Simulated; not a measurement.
Task: Coulomb parameter of the 5f shell of the berkelium ion Bk2+ in the model configuration [Rn] 5f8 6d1, as a second difference U = [E(n + 0.5) + E(n - 0.5) - 2 E(n)] / (0.5)^2 with all orbitals relaxed. "Bare": the charge of the atom changes with n. "Screened": the 6d shell takes up the change at fixed total charge, which measures U(5f,5f) + U(6d,6d) - 2 U(5f,6d). Method: Dirac Kohn-Sham, PBE, spin-unpolarised, spherical densities, finite nucleus; open shells are shared between the two j in proportion to 2j + 1; Fermi nuclear charge, rms radius 5.82 fm (estimated from 0.836 A^(1/3) + 0.57 fm); computed with a radial shooting solver on a logarithmic mesh with Libxc functionals. Estimate both.

Result: U(bare) = 13.568 eV, U(screened by 6d) = 2.707 eV.

Time and hardware: 5 timed runs behind this needed 0.22 to 0.24 s of wall time each (median 0.23 s), on one thread (processor not recorded).
